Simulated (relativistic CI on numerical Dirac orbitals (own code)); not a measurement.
## Cf3+ (5f9) in a crystal field

Calculated by Dirac-Coulomb-Breit CI, separate exchange-only KLI orbitals for each configuration, model QED (radiative potential, 1s self-energy scaled to tabulated hydrogen-like ionisation energies), valence Slater integrals scaled by 0.7, one configuration in a parametric crystal field (own radial code).

Field parameters in Wybourne normalisation; cubic f-shell fields have B⁴₄ = √(5/14) B⁴₀ and B⁶₄ = −√(7/2) B⁶₀. The field is a parameter set, without covalency.

S is read from ⟨S²⟩ = S(S + 1).

Powder χT (cm³ K mol⁻¹) by Van Vleck's formula, with temperature-independent terms:

```tsv
Field	2 K	5 K	10 K	20 K	50 K	100 K	200 K	300 K
D3d, B20 = -2600, B40 = 3600, B43 = 2900, B60 = -940, B63 = 820, B66 = -480 cm⁻¹	6.4	6.59	6.92	7.56	9.29	10.8	11.8	12.1
Oh, B40 = -3320, B60 = 1480 cm⁻¹	8.93	9.03	9.21	9.57	10.6	11.6	12.2	12.5
```

(1) For D3d, B20 = -2600, B40 = 3600, B43 = 2900, B60 = -940, B63 = 820, B66 = -480 cm⁻¹: what effective moment follows at 300 K?

## Answers

(1) μ_eff = √(8χT) = 9.85 μB. The LS value g√(J(J + 1)) of the free ion's 6H°_15/2 level is 10.65 μB. The level holds only 63 % of that term, so intermediate coupling accounts for much of any difference.
